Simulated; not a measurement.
Ideal-gas functions of `[I][GeH]1[BH][CH2]1` at 800 K and 1 bar, from a frequency run at PBE0-D4/def2-TZVP.

Molar mass 226.37 g/mol, point group C1 (symmetry number 1), electronic degeneracy 1, moments of inertia 57.274, 530.278, 552.669 u Å². Harmonic wavenumbers (cm⁻¹, unscaled): 71, 141, 218, 250, 483, 549, 593, 686, 744, 829, 867, 960, 1239, 1458, 2131, 2719, 3106, 3168.

Use S(trans) = R[1.5 ln M + 2.5 ln T − 1.1517]; rotational temperatures θ = 24.2544 K / I; S(rot) = R[ln(√π/σ · √(T³/θAθBθC)) + 1.5]; for each mode x = 1.438777 ν̃/T, S = R[x/(eˣ − 1) − ln(1 − e⁻ˣ)] and H = RT x/(eˣ − 1); 1 cm⁻¹ = 0.0119627 kJ/mol; R = 8.31446 J/(mol·K).

Q: By hand: the entropy, in J/(mol·K).

A: Translation 197.0. Rotation: θ = 0.4235, 0.0457, 0.0439 K, giving 130.0. Vibration, mode by mode: 25.43, 19.74, 16.15, 15.03, 9.74, 8.75, 8.16, 7.08, 6.49, 5.72, 5.42, 4.74, 3.18, 2.33, 0.89, 0.37, 0.21, 0.19, in all 139.6. Electronic 0.0. Sum 466.6 J/(mol·K).

Q: By hand: H − E and G − E in kJ/mol, counted from the electronic energy.

A: Zero-point energy ½ × 20212 × 0.0119627 = 120.9; thermal vibration 53.5; translation, rotation and pV give 4 RT = 26.6. H − E = 201.0 kJ/mol, and G − E = 201.0 − 800 × 466.6/1000 = -172.3 kJ/mol.

Vibration gives 30 % of the entropy, 45.2 J/(mol·K) of it from the modes under 150 cm⁻¹: soft modes count most, and the harmonic formula is weakest for them. The sum counts one conformer and one mirror image; others add a mixing term.

Wall-clock times of runs on this molecule (8 atoms): PBE0-D4/def2-TZVP relaxation, 32 s; PBE0-D4/def2-TZVP vibrational analysis, 99 s. They ran on 4 threads of Arm Neoverse V2. The hosts were shared, so the times are rough. The program was a development build.
